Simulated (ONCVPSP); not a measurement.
**An odd input for ONCVPSP 4.0.1 (Po (Z = 84))**

Command:

```bash
oncvpsp.x < Po.dat > Po.out
```

Input:

```
# ATOM AND REFERENCE CONFIGURATION
# atsym  z   nc   nv     iexc    psfile
  Po 84.00   11    4  -001012      upf
#
#   n    l    f
    1    0    2.00
    2    0    2.00
    2    1    6.00
    3    0    2.00
    3    1    6.00
    3    2   10.00
    4    0    2.00
    4    1    6.00
    4    2   10.00
    5    0    2.00
    5    1    6.00
    4    3   14.00
    5    2   10.00
    6    0    1.75
    6    1    4.25
#
# PSEUDOPOTENTIAL AND OPTIMIZATION
# lmax
    3
#
#   l,   rc,      ep,       ncon, nbas, qcut
    0    1.95    0.00    7    7    3.00
    1    1.90    0.00    3    6    4.20
    2    1.20    0.00    4    7    9.00
    3    0.85    0.00    3    8   18.80
#
# LOCAL POTENTIAL
# lloc, lpopt,  rc(5),   dvloc0
    4    2    0.60    3.00
#
# VANDERBILT-KLEINMAN-BYLANDER PROJECTORs
# l, nproj, debl
    0    2    1.80
    1    2    1.80
    2    2    2.70
    3    2    0.60
#
# MODEL CORE CHARGE
# icmod, fcfact, rcfact
    3    4.75    1.50
#
# LOG DERIVATIVE ANALYSIS
# epsh1, epsh2, depsh
   -8.00    5.00    0.04
#
# OUTPUT GRID
# rlmax, drl
    6.00    0.01
#
# TEST CONFIGURATIONS
# ncnf
    4
# nvcnf
#   n    l    f
    4
    4    3   14.00
    5    2   10.00
    6    0    2.00
    6    1    4.00
#
    4
    4    3   14.00
    5    2   10.00
    6    0    2.00
    6    1    3.00
#
    4
    4    3   14.00
    5    2   10.00
    6    0    2.00
    6    1    2.00
#
    4
    4    3   14.00
    5    2   10.00
    6    0    1.00
    6    1    4.00
#
```

This is an input that runs to its end, with one change: ncon of l = 0 set to 7. The unchanged file is no sound one. Note: ghosts flagged at negative energy: s at -536.9 eV, p at -289.4 eV; GHOST(+) flagged for s at 13.9 eV, p at 96.0 eV. A true bound ghost makes a file unfit for plane-wave use.

Problem. How does the run end?

Solution. The program refuses the input: "test_data: must have 3 <= ncon <= 5, l= 0".

```
ONCVPSP  (Optimized Norm-Conservinng Vanderbilt PSeudopotential)
scalar-relativistic version 4.0.1

test_data: must have 3 <= ncon <= 5, l=   0
test_data: must have ncon+3 <= nbas <= ncon+5, l=   0
 for nproj=2
ERROR: test_data found   2 ERROR; stopping
```
